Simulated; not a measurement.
Question: Valence configurations of neutral seaborgium (all share [Rn]). Method: Dirac Kohn-Sham, PBE, spin-unpolarised, spherical densities, finite nucleus; open shells are shared between the two j in proportion to 2j + 1; Fermi nuclear charge, rms radius 5.97 fm (estimated from 0.836 A^(1/3) + 0.57 fm); computed with a radial shooting solver on a logarithmic mesh with Libxc functionals. Order these by energy: 5f12 6d6 7s2; 5f14 6d4 7s1 7p1; 5f14 6d4.5 7s0.5 7p1; 5f14 6d3 7s2 7p1; 5f14 6d5 7s1; 5f14 6d2 7s2 7p2; 5f13 6d4 7s2 7p1; 5f14 6d4 7s2; 5f14 6d4.5 7s1.5; 5f13.5 6d4 7s2 7p0.5.

Answer: From the lowest, in eV above it: 5f14 6d4 7s2 0.000; 5f14 6d4.5 7s1.5 1.586; 5f14 6d3 7s2 7p1 2.976; 5f14 6d5 7s1 3.227; 5f14 6d4 7s1 7p1 5.678; 5f14 6d4.5 7s0.5 7p1 7.133; 5f14 6d2 7s2 7p2 7.286; 5f13.5 6d4 7s2 7p0.5 14.824; 5f13 6d4 7s2 7p1 31.591; 5f12 6d6 7s2 59.900. NIST lists [Rn] 5f14 6d4 7s2 as the ground configuration; this level of theory agrees among the configurations tried. The energies are those of spherical spin-averaged densities, not of single terms.

Cost: 10 timed runs behind this took 0.22 to 0.25 s of wall time each (median 0.24 s), on one thread (processor not recorded).
